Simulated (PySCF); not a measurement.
**Where the electron goes**

Compound: C7H9OP.
Numbering: `[CH3:1][O:2][c:3]1[cH:4][p:5][cH:6][cH:7][c:8]1[CH3:9]` (hydrogens: H10, H11, H12 on C1; H13 on C4; H14 on C6; H15 on C7; H16, H17, H18 on C9)

Structure used (PBE0-D3(BJ)/def2-SVP), in Å, numbered top down from 1:
```
atom  x, y, z in Å
C1     2.684   -0.157   -0.418
O2     1.385   -0.658   -0.270
C3     0.363    0.194   -0.033
C4     0.532    1.571    0.084
P5    -0.726    2.730    0.389
C6    -2.095    1.681    0.485
C7    -2.046    0.296    0.336
C8    -0.894   -0.447    0.089
C9    -0.951   -1.936   -0.052
H10    2.757    0.548   -1.265
H11    3.036    0.350    0.498
H12    3.331   -1.020   -0.617
H13    1.539    1.984   -0.022
H14   -3.068    2.144    0.677
H15   -2.984   -0.265    0.418
H16   -0.549   -2.257   -1.026
H17   -0.330   -2.430    0.712
H18   -1.982   -2.303    0.043
```

Method: PySCF, TDDFT CAM-B3LYP/def2-SVPD, vertical, gas phase, core orbitals frozen in the response.

Frontier orbitals with the atoms that hold most of them (Löwdin shares over 4%, at most four atoms; ? is withheld):

```tsv
orbital	ε (eV)	atoms
HOMO-3	-10.61	O2 22%, C6 18%, C7 17%, P5 9%
HOMO-2	-8.94	P5 62%, C6 12%, C4 11%, C7 5%
HOMO-1	-8.44	?
HOMO	-7.60	P5 20%, C6 19%, C8 18%, O2 10%
LUMO	?	?
LUMO+1	0.65	C7 19%, C3 18%, C6 17%, C4 14%
LUMO+2	1.21	C1 27%, H12 9%, H11 8%, H10 8%
```

**Question.** Which atoms hold the HOMO-1, and with what shares?

**Answer.** C4 (bonded to C, P and H) 32%; C7 (bonded to 2 C and H) 16%; P5 (bonded to 2 C) 11%; C3 (bonded to 2 C and O) 10%. By element: carbon 58% or more, phosphorus 11%.

**Question.** Give the leading atoms of the LUMO.

**Answer.** P5 (bonded to 2 C) 35%; C8 (bonded to 3 C) 16%; C4 (bonded to C, P and H) 15%; C6 (bonded to C, P and H) 15%. By element: carbon 45% or more, phosphorus 35%.

**Question.** What is the LUMO energy, and the HOMO–LUMO gap?

**Answer.** ε(LUMO) = -0.21 eV; the gap is 7.38 eV (0.2714 hartree).

**Question.** How does S1 compare with the orbital gap of 7.38 eV?

**Answer.** S1 is at 4.60 eV (f = 0.056), 2.78 eV below the gap, made of HOMO→LUMO (51%), HOMO-1→LUMO (22%), HOMO→LUMO+1 (20%). Without the coupling terms of the response equations the lowest excitation would equal the gap.

**Question.** One configuration dominates each of S3, S5 and S7. Which, and how do the shares of the two leading atoms of either orbital change from the occupied to the empty one?

**Answer.** 
- S3 (5.22 eV, f 0.017), HOMO-2→LUMO (98%): P5 62% → 35%, C6 12% → 15%, C8 at most 5% → 16%
- S5 (6.08 eV, f 0.0000), HOMO-2→LUMO+1 (98%): P5 62% → at most 15%, C6 12% → 17%, C7 5% → 19%, C3 at most 5% → 18%
- S7 (6.42 eV, f 0.427), HOMO-1→LUMO+1 (86%): C4 32% → 14%, C7 16% → 19%, C3 10% → 18%

Löwdin shares depend on the basis, the more so with diffuse functions.

One conformer stands for the species.

The TDDFT CAM-B3LYP/def2-SVPD run behind this (18 atoms in its input) needed 3.1 min on one thread of AMD EPYC 9R45, with a peak memory of 1.3 GiB. The host was shared, so the time is rough.
